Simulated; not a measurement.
`B[SiH]1OP1` + `CCCF` → `O1[SiH2]P1` + `BC(F)CC`  (formal exchange of groups at the Si–B bond)

Isolated molecules relaxed with PBE0-D4/def2-TZVP; ΔE leaves out vibrations. CCSD(T)/CBS is the MP2 limit (def2-TZVPP, def2-QZVPP) plus CCSD(T) − MP2 in def2-TZVPP, frozen cores. Functionals use def2-TZVPP. B3LYP here is the variant with VWN-RPA as its local correlation; programs differ in this. One conformer a species, not always the lowest.

```json
{"species": "`B[SiH]1OP1`", "B3LYP energy (Eh)": "-733.40645"}
{"species": "`CCCF`", "B3LYP energy (Eh)": "-218.47346"}
{"species": "`O1[SiH2]P1`", "B3LYP energy (Eh)": "-707.96926"}
{"species": "`BC(F)CC`", "B3LYP energy (Eh)": "-243.90641"}
```

Q: Work out ΔE.

A: ΔE = (-707.96926) + (-243.90641) − (-733.40645) − (-218.47346) = 0.00424 Eh = +0.12 eV. CCSD(T)/CBS gives +0.07 eV.

Largest T1 diagnostic among the species: 0.021, so the coupled-cluster value is less sure than usual.

In def2-TZVPP, CCSD(T) changes the Hartree–Fock value by +0.17 eV (the triples alone add +0.04 eV) and MP2 changes it by +0.12 eV. From PBE to PBE0 (25 % exact exchange), in def2-TZVPP and without D4, ΔE moves by −0.09 eV.

Wall times of runs on species here (6 to 13 atoms): PBE0-D4/def2-TZVPP single point (4 runs), 1.7 to 2.8 s each; PBE0-D4/def2-TZVP vibrational analysis (3 runs), 44 s to 1.7 min each. They ran on 2 to 4 threads of various Arm Neoverse and Intel Xeon processors. The hosts were shared, so the times are rough. The program was a development build.
